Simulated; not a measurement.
`NB(Cl)Br` + `BCBCC` → `CCB(Cl)Br` + `BCBN`  (redistribution)

Isolated molecules relaxed with PBE0-D4/def2-TZVP; ΔE leaves out vibrations. CBS: MP2 limit from def2 TZ/QZ plus the TZ coupled-cluster correction, frozen cores. DFT in def2-TZVPP. B3LYP here is the variant with VWN-RPA as its local correlation; programs differ in this. For Br outer-core shells are correlated without core-valence functions, which leaves a few kJ/mol of doubt a bond. Scalar relativity is left out up to krypton. Each species was taken in one conformer, which may not be the lowest.

Q: Is it downhill or uphill in electronic energy at CCSD(T)/CBS, and by how much? (Best estimate.)

A: The calculation gave: Downhill: ΔE = -5.6 kcal/mol.

Q: What do these levels give: PBE-D4, B3LYP-D4, ωB97X-V, PBE, B3LYP, HF/def2-TZVPP, CCSD/def2-TZVPP, CCSD(T)/def2-TZVPP, HF/def2-QZVPP, MP2/def2-QZVPP, SCS-MP2/def2-QZVPP, HF/CBS(def2)? (An estimate is asked.)

A: the program gave: PBE-D4 -5.9, B3LYP-D4 -5.2, ωB97X-V -4.9, PBE -5.6, B3LYP -4.6, HF/def2-TZVPP -2.8, CCSD/def2-TZVPP -5.3, CCSD(T)/def2-TZVPP -5.9, HF/def2-QZVPP -2.7, MP2/def2-QZVPP -5.8, SCS-MP2/def2-QZVPP -5.3, HF/CBS(def2) -2.7 kcal/mol.

Largest T1 diagnostic among the species: 0.012.

In def2-TZVPP, CCSD(T) changes the Hartree–Fock value by −3.1 kcal/mol (the triples alone add −0.6 kcal/mol) and MP2 changes it by −3.2 kcal/mol.

Wall times of runs on species here (6 to 15 atoms): PBE-D4/def2-TZVPP single point (4 runs), 1.8 to 3.1 s each; B3LYP-D4/def2-TZVPP single point (4 runs), 3.4 to 6 s each; PBE0-D4/def2-TZVP relaxation (4 runs), 19 to 85 s each; CCSD(T)/def2-TZVPP single point (4 runs), 43 s to 13 min each. They ran on 2 to 4 threads of Arm Neoverse V1 (where recorded). Some hosts were shared, so the times are rough. The program was a development build.
